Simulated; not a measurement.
Exchange energies: the exact (Fock) value of the Kohn-Sham orbitals and density-functional approximations, as 100 (|E| - |E exact|)/|E exact|, negative where the magnitude is too small. Species: Cm+ [Rn] 5f7 7s2; He+ 1s1; C2+ [He] 2s2; Rg [Rn] 5f14 6d10 7s1; No2+ [Rn] 5f14. All-electron calculation, non-relativistic Kohn-Sham, r2SCAN, spin-polarised, spherical densities, point nucleus; meta-GGA in the generalised Kohn-Sham scheme. Program: a radial shooting solver on a logarithmic mesh with Libxc functionals. Every spin shell is full or empty, so the densities are truly spherical. Functionals are evaluated on that one density, not self-consistently.

\begin{tabular}{lrrrrr}
functional & Cm+ & He+ & C2+ & Rg & No2+ \\ \hline
exact (hartree) & -462.254 & -0.622956 & -4.31041 & -586.990 & -511.601 \\
LDA & -3.52 & -14.18 & -12.89 & -3.31 & -3.37 \\
revPBE & -0.27 & -0.52 & +0.22 & -0.30 & -0.23 \\
RPBE & -0.24 & -0.30 & +0.56 & -0.27 & -0.21 \\
WC & -0.58 & -3.95 & -3.07 & -0.57 & -0.53 \\
B86b & -0.02 & -1.04 & -0.15 & -0.06 & 0.00 \\
revTPSS & -0.90 & +0.04 & +0.28 & -0.91 & -0.86 \\
r2SCAN & -0.23 & +0.05 & -0.38 & -0.27 & -0.21 \\
TASK & -1.72 & +0.05 & -2.65 & -1.62 & -1.63 \\
\end{tabular}

Run times: 5 timed runs behind this needed 0.09 to 0.74 s of wall time each (median 0.48 s), on one thread (processor not recorded).
